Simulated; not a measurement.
Reactions of FH₅NOSbSi, SMILES `N[SiH](F)[O][SbH2]`.

Calculated with an electronic-structure code (gas phase, PBE0-D4/def2-TZVP geometries, no zero-point term in ΔE). CCSD(T)/CBS is the MP2 limit (def2-TZVPP, def2-QZVPP) plus CCSD(T) − MP2 in def2-TZVPP, frozen cores. This one scheme is used for every species. def2 core potentials past Kr. For Br, Sb outer-core shells are correlated without core-valence functions, which leaves a few kJ/mol of doubt a bond. Scalar relativity is left out up to krypton. One conformer a species, not always the lowest.

Order these by ΔE at CCSD(T)/CBS, lowest first. (Estimate.)
A. `N[SiH](F)[O][SbH2]` + `C#CO` → `C#C[O][SbH2]` + `N[SiH](O)F`
B. `N[SiH](F)[O][SbH2]` + H–F → `N[SiH](F)F` + `[OH][SbH2]`
C. `N[SiH](F)[O][SbH2]` + `N[SiH](S)Cl` → `N[Si@H](F)S[Si@@H](N)Cl` + `[OH][SbH2]`
D. `N[SiH](F)[O][SbH2]` + HBr → `N[SiH](F)Br` + `[OH][SbH2]`
E. `N[SiH](F)[O][SbH2]` + CH₃SH → `C[S][SbH2]` + `N[SiH](O)F`
F. `N[SiH](F)[O][SbH2]` + PH₃ → `N[SiH](F)P` + `[OH][SbH2]`

E (-0.33 eV), B (-0.21 eV), A (-0.07 eV), D (+0.35 eV), C (+0.69 eV), F (+1.19 eV).

Largest T1 diagnostic: 0.015, for `C#C[O][SbH2]`.

Wall times of runs on species here: PBE0-D4/def2-TZVP vibrational analysis (14 runs), 1.2 s to 3.6 min each. They ran on 2 to 4 threads of various AMD EPYC, Arm Neoverse and Intel Xeon processors (where recorded). Some shared hosts; development build.
